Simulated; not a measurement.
`OC[BH][AlH2]` + CH₃NH₂ → `CN[BH][AlH2]` + CH₃OH at 600 K and 1 bar (ligand exchange at a B–C bond).

Program: an electronic-structure code. Geometries: PBE0-D4/def2-TZVP. ΔE: electronic, gas phase. CCSD(T)/CBS is the MP2 limit (def2-TZVPP, def2-QZVPP) plus CCSD(T) − MP2 in def2-TZVPP, frozen cores. This one scheme is used for every species. One conformer a species, not always the lowest.

```json
{"species": "`OC[BH][AlH2]`", "CCSD(T)/CBS energy (Eh)": "-383.57585", "H − E (kJ/mol)": "233.5", "S (J/(mol·K))": "428.7"}
{"species": "CH₃NH₂", "CCSD(T)/CBS energy (Eh)": "-95.75281", "H − E (kJ/mol)": "199.3", "S (J/(mol·K))": "283.8"}
{"species": "`CN[BH][AlH2]`", "CCSD(T)/CBS energy (Eh)": "-363.77062", "H − E (kJ/mol)": "273.4", "S (J/(mol·K))": "421.1"}
{"species": "CH₃OH", "CCSD(T)/CBS energy (Eh)": "-115.61712", "H − E (kJ/mol)": "163.6", "S (J/(mol·K))": "277.3"}
```

H − E and S are ideal-gas, rigid-rotor, harmonic terms from PBE0-D4/def2-TZVP, for one conformer and one mirror image of each species. 1 Eh = 2625.50 kJ/mol, R = 8.31446 J/(mol·K).

Q: By hand: ΔE, ΔH, ΔS and ΔG.

A: ΔE = (-363.77062) + (-115.61712) − (-383.57585) − (-95.75281) = -0.05908 Eh = -155.1 kJ/mol. Δ(H − E) = 273.4 + 163.6 − 233.5 − 199.3 = 4.2, so ΔH = -150.9 kJ/mol. ΔS = 421.1 + 277.3 − 428.7 − 283.8 = -14.1 J/(mol·K). ΔG = -150.9 − 600 × (-14.1)/1000 = -142.4 kJ/mol.

Q: By hand: the equilibrium constant, and the temperature at which ΔG would vanish if ΔH and ΔS stayed fixed.

A: log₁₀ K = −ΔG/(RT ln 10) = 12.4. ΔG = 0 at ΔH/ΔS = 10702 K, far beyond where these terms or the molecules hold.

The number of gas molecules stays the same, so ΔS is small and ΔH decides. A doubt of 5 kJ/mol in ΔE shifts log₁₀ K by 0.4 here. Other conformers and mirror images would add mixing entropy, several J/(mol·K) or more a flexible species. These are equilibria of isolated gas molecules and say nothing of rates. Largest T1 diagnostic: 0.014 (customary marks: 0.02 for closed shells, 0.045 for open ones).

Wall-clock times of runs on species here (6 to 11 atoms): PBE0-D4/def2-TZVPP single point (4 runs), 1.1 to 4 s each; PBE0-D4/def2-TZVP relaxation (4 runs), 4.4 s to 1.7 min each; MP2/def2-QZVPP single point (3 runs), 4.9 to 40 s each; CCSD(T)/def2-TZVPP single point (4 runs), 6.5 s to 8.4 min each; CCSD(T)/def2-QZVPP single point, 87 s; PBE0-D4/def2-TZVP vibrational analysis (4 runs), 25 s to 3.1 min each. They ran on 2 threads of Arm Neoverse V1 or Arm Neoverse V2 (where recorded). Some hosts were shared with other jobs. The program was a development build.
